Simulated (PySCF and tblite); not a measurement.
The numbers below are computed, except where a source is named.
## Rotation: stationary points, barriers and rates

System: C2H8B2N2, numbered as in [CH2:1]=[CH:2][BH:3][NH:4][BH:5][NH2:6].

Motion: rotation about the B5–N4 bond (torsion N6–B5–N4–B3 from 0° to 180°, rising). Level: BP86/pcSseg-1 + D3(BJ) on GFN2-xTB stationary points, with GFN2-xTB thermal terms. Rate constants are transition-state-theory values, counting equivalent paths, without tunnelling. Run with tblite and PySCF.

| point | symmetry | E(GFN2) kcal/mol | E(DFT) kcal/mol | ZPE change kcal/mol | lowest mode cm⁻¹ | dipole D |
| --- | --- | --- | --- | --- | --- | --- |
| start | Cs | 0.0 | 0.0 | 0.00 | 71 | 0.67 |
| saddle | C1 | 7.4 | 9.2 | -0.75 | 219i | 2.82 |
| end | Cs | -0.2 | 0.4 | -0.01 | 54 | 2.83 |

* Electronic barrier: 9.2 kcal/mol
* Barrier with zero-point energy: 8.5 kcal/mol
* ΔH‡ (298 K): 8.1 kcal/mol
* ΔS‡ (298 K, symmetry apart): -2.3 cal/(mol K)
* Paths: 2 equivalent paths
* End point: a different minimum
* Mean lifetime of the start against this motion at 298 K: 230 ns
* Cost: 50 s on 1 thread of Intel Xeon 6975P-C (shared host) (rough), peak memory 0.58 GiB, launched as `OMP_NUM_THREADS=1 python ens_run.py task.json out`

```
T/K  ΔG‡ kcal/mol    k s⁻¹  ΔG kcal/mol  k back s⁻¹
150           8.6      2.1          0.4           8
200           8.6     3050          0.4        8730
250           8.7  2.5×10⁵          0.4     5.9×10⁵
298           8.8  4.3×10⁶          0.4       9×10⁶
350           8.9  3.9×10⁷          0.5     7.4×10⁷
400           9.1  1.9×10⁸          0.5     3.4×10⁸
500           9.3  1.8×10⁹          0.5     2.8×10⁹
```

ΔG and ΔG‡ leave out symmetry numbers and mirror images; rates count paths: 2 out, 2 back.
